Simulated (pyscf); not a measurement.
**Rearrangement: `[CH2]1[CH2][SiH2]1` -> `[CH3][CH2][SiH]` [singlet]**

Gas phase, singlet surface, charge 0. Bonds broken: Si1–H2, Si1–C5. Bonds formed: H2–C5. Single points on ωB97X-D3(BJ)/def2-SVP structures (PySCF, gas phase). Correlated levels are frozen-core, on RHF or UHF. ΔMP2 is the change of the MP2 total energy from the triple- to the quadruple-zeta basis.

Transition state (Å):

```xyz
9

Si     0.3975    -0.0376    -0.8164
H      0.3859     1.4308    -0.3008
H      1.5304    -0.5279     0.0717
C     -1.0870    -0.4318     0.4606
C     -0.5643     0.7841     0.9995
H     -0.8376    -1.3641     0.9766
H     -2.0767    -0.4131    -0.0053
H      0.1516     0.7615     1.8248
H     -1.1339     1.7119     0.8972
```

One imaginary mode, 762i cm⁻¹; descent along it reached the two sides named.

| bond | change | reactant side (Å) | saddle | product side |
|---|---|---|---|---|
| Si1–H2 | breaks | 1.482 | 1.556 | 2.080 |
| Si1–C5 | breaks | 1.857 | 2.213 | 2.392 |
| H2–C5 | forms | 2.9 | 1.736 | 1.138 |

Electronic energies relative to the reactant's lowest minimum found (kcal/mol):

```tsv
level	barrier	reaction energy	reverse barrier
ωB97X-D3(BJ)/def2-TZVP	30.3	+16.6	13.7
PBE/def2-TZVP	21.4	+16.7	4.7
r²SCAN/def2-TZVP	24.7	+19.6	5.0
B3LYP-D3(BJ)/def2-TZVP	24.7	+13.2	11.5
PBE0-D3(BJ)/def2-TZVP	25.2	+16.8	8.4
M06-2X/def2-TZVP	26.3	+15.0	11.3
ωB97M-D3(BJ)/def2-TZVP	26.3	+13.2	13.1
HF/def2-TZVP	35.7	+10.4	25.3
MP2/def2-QZVPP	28.0	+18.3	9.7
CCSD/def2-TZVPP	28.5	+12.6	15.9
CCSD(T)/def2-TZVPP	26.2	+13.7	12.5
CCSD(T)/def2-TZVPP + ΔMP2(QZVPP)	26.6	+14.3	12.4
```

With CCSD(T)/def2-TZVPP + ΔMP2(QZVPP) energies and thermal terms (ideal gas, 1 atm, RRHO with modes under 100 cm⁻¹ raised to 100, one conformer, R ln 2 for rigid chiral ones), in kcal/mol:

```json
[
 {"T (K)": "298", "ΔH‡": "25.8", "ΔG‡": "25.0", "ΔH": "+15.6", "ΔG": "+13.6"},
 {"T (K)": "600", "ΔH‡": "25.2", "ΔG‡": "24.4", "ΔH": "+15.5", "ΔG": "+11.6"},
 {"T (K)": "900", "ΔH‡": "24.6", "ΔG‡": "24.1", "ΔH": "+15.3", "ΔG": "+9.8"},
 {"T (K)": "1200", "ΔH‡": "24.1", "ΔG‡": "24.0", "ΔH": "+15.1", "ΔG": "+7.9"}
]
```

cyclic C₂H₆Si (SMILES C1C[SiH2]1) lies 7.4 kcal/mol over its isomer H₂C=CH–SiH₃, and others may lie lower still (electronic energy, ωB97M-D3(BJ)). H₃C–CH₂–SiH: [singlet] lies 20.7 kcal/mol over its isomer H₂C=CH–SiH₃, and others may lie lower still (electronic energy, ωB97M-D3(BJ)). This is the saddle that the search found; another between the same sides may lie lower. The CCSD(T) − MP2 part came from the unnamed code, without density fitting, on the same reference.
